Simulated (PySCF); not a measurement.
A made-up structure of CH2OSSi, closed shell:

O1  (-0.636, -2.092, 0.532)
C2  (-0.443, -0.988, 0.164)
Si3  (0.432, 0.623, -0.009)
S4  (-1.421, 0.146, -0.931)
H5  (-0.566, -1.442, 1.115)
H6  (0.433, 1.592, 1.110)
(Å)

It is relaxed with PBE-D4/def2-SVP and then PBE0-D4/def2-TZVP (PySCF 2.14 with density fitting (its default auxiliary sets; JK sets also for MP2 and CCSD(T))). Atoms count as bonded within 1.22 times the sum of their covalent radii (H–H: 0.88 Å). The end point is not checked to be a true minimum.

Task: Does its bonding change? (A judgement: the text doesn't fix the answer.)

Result: Computed: Yes. Formed: none; broken: C2–H5.

Where it ends: The first stage lowers the energy by 5.22 eV in 21 steps. It ends as CH₂OSSi ([OH][C]1[SiH][S]1):
O1  (-0.823, -1.635, 1.075)
C2  (-0.483, -0.733, 0.196)
Si3  (0.689, 0.637, -0.330)
S4  (-1.233, -0.475, -1.251)
H5  (-0.236, -1.571, 1.840)
H6  (-0.116, 1.654, 0.480)
(Å)

Labels in which every atom is bracketed show which atoms are joined, not bond orders.

For scale, one of the runs: PBE0-D4/def2-TZVP relaxation, 148 basis functions, launched by `OMP_NUM_THREADS=2 python run.py`. The run took 79 s on 2 CPU threads of an Intel Xeon Platinum 8259CL (shared host), with 1.4 GiB of host memory at its peak.
